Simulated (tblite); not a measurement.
Compound: C₄H₁₂FPSi₂.
Cartesian coordinates in Å at the GFN2-xTB level; atoms count from 1:
```xyz
20
C4H12FPSi2 angstrom
C     -2.318   -0.206    0.626
C     -1.425    0.424   -0.437
C     -0.375   -0.579   -0.921
Si     0.994   -0.847    0.398
C      2.665   -1.230   -0.423
P      1.043    1.072    1.594
Si    -0.545    1.956    0.296
F      0.066    2.805   -0.947
H     -1.732   -0.459    1.510
H     -3.107    0.481    0.924
H     -2.782   -1.118    0.253
H     -2.056    0.717   -1.282
H     -0.857   -1.522   -1.184
H      0.085   -0.196   -1.836
H      0.630   -1.926    1.334
H      2.915   -0.500   -1.188
H      2.652   -2.211   -0.888
H      3.460   -1.222    0.316
H      2.092    1.649    0.907
H     -1.411    2.925    0.948
```

Computed values, GFN2-xTB/tblite, gas phase, harmonic and unscaled. Errors from tens to a few hundred cm⁻¹ against measured bands are possible. Modes of hydrogen on phosphorus and silicon can be 10 to 20 % off. One conformer, not necessarily the lowest.

Harmonic wavenumbers (cm⁻¹): 32.9, 100.4, 112.2, 121.8, 135.9, 155.1, 185.3, 238.4, 256.8, 294.4, 345.2, 431.5, 462.1, 481.6, 567.4, 590.2, 612.1, 628.2, 660.9, 678.2, 707.1, 715.2, 756.1, 789.4, 792.1, 822.8, 828.6, 950.0, 1007.8, 1037.1, 1102.5, 1152.9, 1215.9, 1276.3, 1301.9, 1361.2, 1419.9, 1471.6, 1476.6, 1482.5, 1503.1, 1508.2, 2161.3, 2319.2, 2338.6, 2926.5, 2956.2, 2973.2, 3004.2, 3012.8, 3032.7, 3033.9, 3050.9, 3053.4.

A = 1436, B = 987.5, C = 822.3 MHz; mass 166.020 u (most abundant isotopes); point group C1, symmetry number 1.

**Question.** Zero-point energy?

**Answer.** Half the sum of the wavenumbers: 32816 cm⁻¹ = 93.83 kcal/mol.

**Question.** What is S at 298.15 K and 1 bar for an ideal gas of classical rigid rotors and harmonic oscillators?

**Answer.** Translation 41.26, rotation 30.00, vibration 36.32: S = 107.6 cal/(mol K).

**Question.** And Cp and H(298.15 K) − H(0)?

**Answer.** Cp = 45.84 cal/(mol K), of which vibrations give 37.89 (their classical limit is 54 R = 107.3); H(298.15 K) − H(0) = 8.14 kcal/mol without the zero-point energy, 5.77 from vibrations.

**Question.** How do the functions run with temperature in this model?

**Answer.** 
| T (K) | S (cal/(mol K)) | Cp (cal/(mol K)) | H − H(0) (kcal/mol) | G − H(0) (kcal/mol) | ln q(vib) |
| --- | --- | --- | --- | --- | --- |
| 100 | 72.9 | 21.6 | 1.42 | -5.88 | 2.08 |
| 200 | 91.7 | 34.1 | 4.20 | -14.14 | 5.33 |
| 300 | 107.9 | 46.0 | 8.22 | -24.14 | 8.61 |
| 500 | 136.0 | 64.4 | 19.39 | -48.61 | 14.99 |
| 800 | 170.3 | 81.4 | 41.49 | -94.75 | 23.80 |
| 1000 | 189.3 | 88.8 | 58.54 | -130.76 | 29.10 |

q(vib) and H(0) count from the zero-point level.

**Question.** What must be added to the electronic energy to get the Gibbs energy at 298.15 K and 1 bar?

**Answer.** ZPE + [H(298.15 K) − H(0)] − T·S = 93.83 + 8.14 − 32.07 = 69.90 kcal/mol.

Hindered rotation and anharmonicity are outside this model. Other conformers, if any are populated, would add a mixing term that is left out. The structure is chiral; the term R ln 2 for an equal mix with its mirror image is left out.

Time and hardware: the GFN2-xTB harmonic vibrations run behind this (20 atoms in its input) took 3.1 s of wall time on one thread of Intel Xeon at 2.5 GHz. The host was shared with other jobs, which can slow a run.
